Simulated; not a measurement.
Task: Dipole-allowed excitations along the series with 79 electrons in [Xe] 4f14 5d10 6s1. All-electron calculation, scalar-relativistic Kohn-Sham, LDA (Slater exchange, Perdew-Wang correlation), spin-polarised, spherical densities, finite nucleus; open shells are filled with parallel spins first (spin-orbit coupling, left out, can overturn this in heavy ions); Fermi nuclear charge, rms radius of each element as measured or else 0.836 A^(1/3) + 0.57 fm. Program: a radial shooting solver on a logarithmic mesh with Libxc functionals. Time-dependent linear response with the Hartree and adiabatic LDA kernel, continuum included through the Sternheimer equations, no spin-orbit coupling, so fine structure and intercombination lines are absent. Lines are the poles of the dipole polarisability below minus the highest occupied eigenvalue, found on a grid refined at the orbital gaps; the lowest seven at most are given, and weak or close lines can be missed. The first line takes the name of the lowest orbital gap if no other gap lies below it; otherwise a line is named after a gap within 0.6 % of it, if that gap stands alone.

| species | -e(HOMO) (eV) | lowest orbital gap (eV) | first line (eV) | f | strongest line (eV) | its f | static alpha (bohr^3) |
|---|---|---|---|---|---|---|---|
| Md22+ | 482.70 | 6s-6p 65.935 | 67.427 (6s-6p) | 1.02 | 190.62 (unassigned) | 9.47 | 0.4402 |
| No23+ | 516.76 | 6s-6p 70.209 | 71.742 (6s-6p) | 1.03 | 197.44 (unassigned) | 9.64 | 0.4007 |

Estimate the first line of Fm21+, its oscillator strength and the static polarisability.

Result: 63.306 eV (6s-6p), f = 1.01, alpha = 0.4850 bohr^3.

Timing: 3 timed runs behind this took 22 to 28 s of wall time each, on one thread (processor not recorded).
